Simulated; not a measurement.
All-electron atom: Fm5+ in [Rn] 5f9.

Calculated with a radial shooting solver on a logarithmic mesh with Libxc functionals: Dirac Kohn-Sham, PBE, spin-unpolarised, spherical densities, point nucleus; open shells are shared between the two j in proportion to 2j + 1.

Energy parts (hartree):
part                       energy
total                 -34917.7214
kinetic                45294.8275
electron-nucleus      -92275.2507
Hartree                12621.7559
exchange-correlation    -559.0540

Orbitals (lengths in bohr, moments of r in powers of bohr; r(90%) holds 90 % of the orbital's charge):
| orbital | occ. | eigenvalue (hartree) | <1/r> | r(90%) | <r^2> | small-component weight |
|---|---|---|---|---|---|---|
| 1s1/2 | 2 | -5241.743 | 145.0 | 0.0224 | 0.0002039 | 1.56e-01 |
| 2s1/2 | 2 | -1013.326 | 37.36 | 0.0787 | 0.002964 | 3.74e-02 |
| 2p1/2 | 2 | -979.0700 | 37.16 | 0.0677 | 0.002003 | 3.75e-02 |
| 2p3/2 | 4 | -763.8598 | 25.12 | 0.0828 | 0.003160 | 3.05e-02 |
| 3s1/2 | 2 | -264.2089 | 13.41 | 0.191 | 0.01928 | 1.30e-02 |
| 3p1/2 | 2 | -248.7687 | 13.27 | 0.184 | 0.01718 | 1.29e-02 |
| 3p3/2 | 4 | -198.0931 | 10.07 | 0.212 | 0.02321 | 1.08e-02 |
| 3d3/2 | 4 | -174.7399 | 9.976 | 0.188 | 0.01723 | 1.07e-02 |
| 3d5/2 | 6 | -165.0253 | 9.395 | 0.196 | 0.01880 | 1.03e-02 |
| 4s1/2 | 2 | -72.27476 | 5.744 | 0.399 | 0.08790 | 4.87e-03 |
| 4p1/2 | 2 | -65.17678 | 5.619 | 0.400 | 0.08685 | 4.76e-03 |
| 4p3/2 | 4 | -51.41669 | 4.524 | 0.454 | 0.1125 | 3.96e-03 |
| 4d3/2 | 4 | -40.47741 | 4.352 | 0.456 | 0.1095 | 3.74e-03 |
| 4d5/2 | 6 | -38.03992 | 4.147 | 0.471 | 0.1173 | 3.55e-03 |
| 4f5/2 | 6 | -23.62847 | 3.909 | 0.464 | 0.1061 | 3.21e-03 |
| 4f7/2 | 8 | -22.95126 | 3.832 | 0.471 | 0.1097 | 3.14e-03 |
| 5s1/2 | 2 | -18.51027 | 2.607 | 0.798 | 0.3585 | 1.69e-03 |
| 5p1/2 | 2 | -15.59185 | 2.490 | 0.828 | 0.3822 | 1.59e-03 |
| 5p3/2 | 4 | -12.01359 | 2.074 | 0.942 | 0.4944 | 1.29e-03 |
| 5d3/2 | 4 | -7.79608 | 1.860 | 1.05 | 0.5928 | 1.07e-03 |
| 5d5/2 | 6 | -7.26224 | 1.779 | 1.09 | 0.6373 | 1.01e-03 |
| 5f5/2 | 3.85714 | -2.58371 | 1.330 | 1.52 | 1.140 | 5.99e-04 |
| 5f7/2 | 5.14286 | -2.49835 | 1.299 | 1.56 | 1.194 | 5.75e-04 |
| 6s1/2 | 2 | -4.47121 | 1.124 | 1.70 | 1.623 | 4.46e-04 |
| 6p1/2 | 2 | -3.54839 | 1.017 | 1.87 | 1.936 | 3.73e-04 |
| 6p3/2 | 4 | -2.88821 | 0.8512 | 2.16 | 2.584 | 2.81e-04 |

The highest occupied level is 5f7/2 at -67.984 eV. The density falls to 0.001 e/bohr^3 at r = 3.05 bohr.

Run time: the calculation behind this needed 0.28 s on one thread (processor not recorded).
